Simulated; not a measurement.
Two members of one family (Series (H2InX)2), computed with an electronic-structure code in the gas phase; def2 core potentials for In, no spin–orbit coupling. The two geometries come from different levels. Binding counts from free atoms in the multiplicity of their measured ground term, without zero-point energy. The structures are stationary points that may keep the symmetry of their start.

First: (H2In-mu-AsH2)2 (singlet, charge 0, PBE0-D4/def2-SVP geometry).

```xyz
12

In    0.6033    1.9590    0.4126
H     1.5871    2.6914   -0.7983
H     0.0412    2.5951    1.9109
As    1.4416   -0.6120    0.7993
In   -0.6064   -1.9597   -0.4069
H    -1.5892   -2.6849    0.8068
H    -0.0475   -2.6012   -1.9040
As   -1.4408    0.6119   -0.8013
H     1.6944   -0.9901    2.2389
H     2.8133   -0.9208    0.2512
H    -1.6802    0.9873   -2.2438
H    -2.8168    0.9240   -0.2655
```

```tsv
level	HOMO (eV)	LUMO (eV)	gap (eV)	binding per atom (eV)
PBE-D4/def2-SVP	-5.98	-1.57	4.41	2.23
PBE-D4/def2-TZVP	-6.05	-1.67	4.37	2.24
r2SCAN-D4/def2-TZVP	-6.29	-1.37	4.91	2.27
PBE0-D4/def2-SVP	-6.99	-0.91	6.08	2.22
PBE0-D4/def2-TZVP	-7.03	-1.02	6.01	2.24
```

Second: (H2In-mu-OEt)2 (singlet, charge 0, PBE-D4/def2-SVP geometry).

Cartesian coordinates in Å:
```
In -0.4547 -0.1651 1.7256
H -1.7199 0.6147 2.6025
H 0.8122 -1.2981 2.0876
O 0.4448 1.3827 0.4365
C 1.8438 1.6410 0.5057
C 2.2147 2.8703 -0.3123
In -0.4702 0.8634 -1.5023
H -1.7657 1.9727 -1.7621
H 0.7752 0.1361 -2.4699
O -1.2912 -0.7406 -0.2311
C -1.2404 -2.0979 -0.6552
C -2.0467 -2.9937 0.2756
H 2.1267 1.8078 1.5715
H 2.4355 0.7602 0.1559
H 1.9837 2.7176 -1.3892
H 3.2988 3.0876 -0.2353
H 1.6534 3.7592 0.0379
H -1.6558 -2.1704 -1.6879
H -0.1848 -2.4649 -0.7148
H -2.0294 -4.0472 -0.0701
H -1.6288 -2.9774 1.3050
H -3.1011 -2.6581 0.3267
```

Estimate the same table for the second.


| level | HOMO (eV) | LUMO (eV) | gap (eV) | binding per atom (eV) |
| --- | --- | --- | --- | --- |
| PBE-D4/def2-SVP | -5.98 | -1.15 | 4.83 | 3.63 |
| PBE-D4/def2-TZVP | -6.12 | -1.33 | 4.79 | 3.60 |
| r2SCAN-D4/def2-TZVP | -6.44 | -0.99 | 5.45 | 3.57 |
| PBE0-D4/def2-SVP | -7.58 | -0.38 | 7.19 | 3.58 |
| PBE0-D4/def2-TZVP | -7.66 | -0.59 | 7.07 | 3.55 |

Timing: 19 timed runs behind this (inputs of 12 to 22 atoms) took 2.7 to 85 s of wall time each (median 9.5 s), on 2 threads of AMD EPYC 7R13, plus one NVIDIA H100 GPU for 8 of the runs. Among them: PBE-D4/def2-SVP single point (2 runs, 12 to 22 atoms), 2.7 to 3.6 s each on 2 threads, plus one NVIDIA H100 GPU for one of the runs; PBE-D4/def2-SVP relaxation (22 atoms), 85 s on one NVIDIA H100 GPU, with 2 threads. The times give a sense of scale, and aren't a controlled comparison. The hosts and some GPUs were shared with other jobs. The program was a development build.
